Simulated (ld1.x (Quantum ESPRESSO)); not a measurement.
Transferability test, PAW potential for N (Z = 7)

nitrogen (N), PAW, made with ld1.x (Quantum ESPRESSO) 7.5 (LDA (PZ), scalar-relativistic). Core [He], reference 2s1 2p4. Waves: 2s (bound): rcut 0.50, rcutus 0.70 bohr; 2s channel at 0.6 Ry: rcut 0.50, rcutus 0.70 bohr; 2p (bound): rcut 1.55, rcutus 2.10 bohr; 2p channel at -0.05 Ry: rcut 1.55, rcutus 2.10 bohr; 3d channel at 0.15 Ry: rcut 1.45, rcutus 1.55 bohr; 3d channel at 1.7 Ry: rcut 1.45, rcutus 1.55 bohr. Local part: all-electron potential smoothed inside 0.85 bohr (lloc = -1). Core correction: Bessel-smoothed model core inside 0.35 bohr. Augmentation charge: BESSEL, radius 0.45 bohr.

Energies are relative to the spin-unpolarised reference configuration 2s1 2p4; without spin polarisation the order of configurations can differ from experiment. Spin-polarised rows fill each open shell by Hund’s rule, majority spin first. Not all tests gave a result: test run stopped at test 9 of 9 (negative rho).

Its overlap operator is not positive definite in a basis up to 400 Ry (lowest eigenvalue d -11.11), so the file is unfit for use: the generalised eigenproblem breaks down once the basis is large enough, and its test numbers describe a broken file.

```json
{"valence configuration": "2s2 2p3", "charge": "0", "ΔE all-electron (eV)": "-11.204", "error AE − PS (meV)": "+824"}
{"valence configuration": "2s2 2p2", "charge": "+1", "ΔE all-electron (eV)": "2.528", "error AE − PS (meV)": "+1444"}
{"valence configuration": "2s2 2p1", "charge": "+2", "ΔE all-electron (eV)": "31.498", "error AE − PS (meV)": "+2411"}
{"valence configuration": "2s1 2p3", "charge": "+1", "ΔE all-electron (eV)": "13.981", "error AE − PS (meV)": "+226"}
{"valence configuration": "2s2 2p0", "charge": "+3", "ΔE all-electron (eV)": "78.663", "error AE − PS (meV)": "+3498"}
{"valence configuration": "2s1 2p0", "charge": "+4", "ΔE all-electron (eV)": "156.136", "error AE − PS (meV)": "+1709"}
{"valence configuration": "2s0 2p5", "charge": "0", "ΔE all-electron (eV)": "11.249", "error AE − PS (meV)": "+47"}
{"valence configuration": "2s1 2p4 (spin-polarised)", "charge": "0", "ΔE all-electron (eV)": "-3.199", "error AE − PS (meV)": "-99"}
```

Note: ghost state, extra bound levels that the all-electron valence spectrum of the same l lacks: s at -84.2 eV (d not tested). A true bound ghost makes a file unfit for plane-wave use.

The run behind this needed 4.7 s of wall time on one thread (processor not recorded).
